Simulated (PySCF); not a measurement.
SMILES N[Si](OCC)(O)OCC, singlet (GFN2-xTB optimised geometry):

```
22

C     -0.687     2.464    -0.370
C     -0.011     1.175    -0.810
O     -0.462     0.113     0.000
Si     0.057    -1.428     0.000
N     -0.560    -2.206     1.412
O      1.681    -1.428     0.000
O     -0.365    -2.268    -1.331
C     -1.662    -2.520    -1.803
C     -1.594    -2.990    -3.249
H     -0.447     2.671     0.670
H     -0.346     3.291    -0.987
H     -1.766     2.371    -0.462
H      1.076     1.259    -0.717
H     -0.249     0.958    -1.859
H     -0.285    -1.818     2.300
H     -1.546    -2.405     1.436
H      2.127    -2.261    -0.125
H     -2.127    -3.291    -1.176
H     -2.271    -1.610    -1.728
H     -1.134    -2.224    -3.867
H     -2.593    -3.198    -3.620
H     -0.992    -3.893    -3.314
```

Computed with CAM-B3LYP/def2-SVP (PySCF).

### Question
What are the frontier orbital energies and the dipole moment?

### Answer
HOMO-2 -9.52 eV, HOMO-1 -9.32 eV, HOMO -8.61 eV, LUMO 2.32 eV, LUMO+1 2.97 eV; dipole moment 1.19 D.

On the same geometry PBE/def2-SVP (PySCF) gives HOMO-2 -6.42 eV, HOMO-1 -6.23 eV, HOMO -5.58 eV, LUMO 0.56 eV, LUMO+1 1.23 eV; dipole moment 1.05 D.

Meta-Löwdin charges at CAM-B3LYP/def2-SVP: C1 -0.29, C2 0.06, O3 -0.63, Si4 1.46, N5 -0.71, O6 -0.72, O7 -0.63, C8 0.06, C9 -0.29, H10 0.10, H11 0.10, H12 0.10, H13 0.09, H14 0.08, H15 0.22, H16 0.21, H17 0.34, H18 0.08, H19 0.08, H20 0.10, H21 0.10, H22 0.10.
